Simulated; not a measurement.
Relaxation path of C2H7OSi (intended: SMILES C[SiH](C)[O]) (positions of C1 and O4 exchanged). Method: B3LYP (VWN5)/def2-TZVP, unrestricted as run.

SMILES: [SiH]([O])(C)C
```xyz
11

C     -0.2931     2.0100     0.9480
Si    -0.1433     0.9671    -0.1525
C      1.4481    -0.1804     0.0785
O     -1.3371    -0.5793     0.0561
H     -1.0307    -1.4121    -0.5580
H     -1.3627    -0.8558     1.0995
H     -2.3042    -0.2117    -0.2546
H     -0.1721     1.3176    -1.5745
H      1.3872    -0.7101     1.0175
H      2.2708     0.5195     0.0929
H      1.5371    -0.8647    -0.7530
```
Charge 0, spin multiplicity 2.

Energy above the end point at the optimiser's evaluations (trial steps that it rejected included):

(evaluation, kcal/mol): (1, 183.75); (5, 121.18); (9, 82.35); (13, 31.84); (17, 11.16); (21, 2.15); (24, 1.59); (28, 0.10); (32, 0.02); (36, 0.00); (40, 0.00); (44, 0.00)

Distances along the way (Å):

| evaluation | C1–H7 | C1–H5 | Si2–O4 | O4–H5 |
|---|---|---|---|---|
| 1 | 3.23 | 3.81 | 1.96 | 1.08 |
| 9 | 2.57 | 3.57 | 2.84 | 0.99 |
| 18 | 3.22 | 4.03 | 3.88 | 0.98 |
| 26 | 2.40 | 3.70 | 3.66 | 0.96 |
| 35 | 2.40 | 3.71 | 3.58 | 0.96 |
| 44 | 2.41 | 3.72 | 3.56 | 0.96 |

Outcome: it ends as a complex of C2H5Si + H2O (closest contact C1···H7 2.4 Å); minimum of the loosely bound pieces (C1). Which piece holds the spin is not read from the run. Distances between the pieces and their soft modes are only loosely converged. Another start of this set ends 64.6 kcal/mol lower at this level (the intended structure, SMILES C[SiH](C)[O]; C1). <S²> = 0.76.
